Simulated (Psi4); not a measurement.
C₂H₅N, charge -2, singlet, at a GFN2-xTB geometry of the parent state (a state made from the parent by changing its charge) (a gas-phase anion, which may not be bound at this level); Psi4 1.11 with HF/STO-3G.

The Psi4 input:
```
memory 2 GB

molecule {
-2 1
  C     1.06928149   -0.35955971    0.02087445
  N    -0.05456767    0.36781163    0.45848150
  C    -1.15607006    0.24273579   -0.36293770
  H     1.58101274    0.06926463   -0.88808148
  H     1.83344785   -0.37771953    0.81756318
  H     0.86242092   -1.43185037   -0.25794743
  H    -1.28456639   -0.70105407   -0.94261144
  H    -2.08960997    0.56762135    0.11408616
}

set basis sto-3g

energy('scf')
print_variables()
```

Q: What does Psi4 print? Leave out banner, timings and long lists.

A: 
```
   => Loading Basis Set <=

    Name: STO-3G
    Role: ORBITAL
    Keyword: BASIS

         ---------------------------------------------------------
                                   SCF
               by Justin Turney, Rob Parrish, Andy Simmonett
                          and Daniel G. A. Smith
                              RHF Reference
         ---------------------------------------------------------

  ==> Geometry <==

    Molecular point group: c1
    Full point group: C1

    Geometry (in Angstrom), charge = -2, multiplicity = 1:

       Center              X                  Y                   Z               Mass
    ------------   -----------------  -----------------  -----------------  -----------------
         C            1.090093835366    -0.402777910289    -0.005828341551    12.000000000000
         N           -0.033755324634     0.324593429711     0.431778708449    14.003074004430
         C           -1.135257714634     0.199517589711    -0.389640491551    12.000000000000
         H            1.601825085366     0.026046429711    -0.914784271551     1.007825032230
         H            1.854260195366    -0.420937730289     0.790860388449     1.007825032230
         H            0.883233265366    -1.475068570289    -0.284650221551     1.007825032230
         H           -1.263754044634    -0.744272270289    -0.969314231551     1.007825032230
         H           -2.068797624634     0.524403149711     0.087383368449     1.007825032230

  Running in c1 symmetry.

  Rotational constants: A =      1.59479  B =      0.35266  C =      0.30800 [cm^-1]
  Rotational constants: A =  47810.55715  B =  10572.61628  C =   9233.60833 [MHz]
  Nuclear repulsion =   70.714683355697318

  Charge       = -2
  Multiplicity = 1
  Electrons    = 26
  Nalpha       = 13
  Nbeta        = 13

  ==> Algorithm <==

  SCF Algorithm Type is DF.
  DIIS enabled.
  MOM disabled.
  Fractional occupation disabled.
  Guess Type is SAD.
  Energy threshold   = 1.00e-06
  Density threshold  = 1.00e-06
  Integral threshold = 1.00e-12

  ==> Primary Basis <==

  Basis Set: STO-3G
    Blend: STO-3G
    Number of shells: 14
    Number of basis functions: 20
    Number of Cartesian functions: 20
    Spherical Harmonics?: true
    Max angular momentum: 1

   => Loading Basis Set <=

    Name: (STO-3G AUX)
    Role: JKFIT
    Keyword: DF_BASIS_SCF

  ==> Integral Setup <==

  SCF_SUBTYPE=INCORE selected. In-core MEM_DF algorithm will be used.
  Using in-core AOs.

[...]

   @DF-RHF iter SAD:  -128.75398475940881   -1.28754e+02   0.00000e+00
   @DF-RHF iter   1:  -130.39454578814860   -1.64056e+00   2.30295e-02 DIIS/ADIIS
   @DF-RHF iter   2:  -130.55127670393216   -1.56731e-01   6.18447e-03 DIIS/ADIIS
   @DF-RHF iter   3:  -130.56249496483750   -1.12183e-02   1.61604e-03 DIIS/ADIIS
   @DF-RHF iter   4:  -130.56342944180972   -9.34477e-04   4.90919e-04 DIIS/ADIIS
   @DF-RHF iter   5:  -130.56360196684003   -1.72525e-04   1.03962e-04 DIIS/ADIIS
   @DF-RHF iter   6:  -130.56361076420671   -8.79737e-06   1.68262e-05 DIIS
   @DF-RHF iter   7:  -130.56361094968406   -1.85477e-07   3.87349e-06 DIIS
   @DF-RHF iter   8:  -130.56361096058222   -1.08982e-08   6.66432e-07 DIIS
  Energy and wave function converged.

  ==> Post-Iterations <==

    Orbital Energies [Eh]
    ---------------------

    Doubly Occupied:

[...]
      13A      0.573614

    Virtual:

[...]
      20A      1.639384

    Final Occupation by Irrep:
              A
    DOCC [    13 ]
    NA   [    13 ]
    NB   [    13 ]

  @DF-RHF Final Energy:  -130.56361096058222

   => Energetics <=

    Nuclear Repulsion Energy =             70.7146833556973178
    One-Electron Energy =                -333.6275745135824309
    Two-Electron Energy =                 132.3492801973028747
    Total Energy =                       -130.5636109605822242

Computation Completed

Properties will be evaluated at   0.000000,   0.000000,   0.000000 [a0]

Properties computed using the SCF density matrix

 Multipole Moments:

 ------------------------------------------------------------------------------------
     Multipole            Electronic (a.u.)      Nuclear  (a.u.)        Total (a.u.)
 ------------------------------------------------------------------------------------

 L = 1.  Multiply by 2.5417464519 to convert [e a0] to [Debye]
 Dipole X            :          0.4913726            0.9439113            1.4352839
 Dipole Y            :          1.2895385           -1.9600937           -0.6705551
 Dipole Z            :          1.5513282           -1.2110631            0.3402651
 Magnitude           :                                                    1.6203285

 ------------------------------------------------------------------------------------

  Variable Map:
  ----------------------------------------------------------------------------
[...]
  Array Variable Map:
  ----------------------------------------------------------------------------
[...]
[...]
```
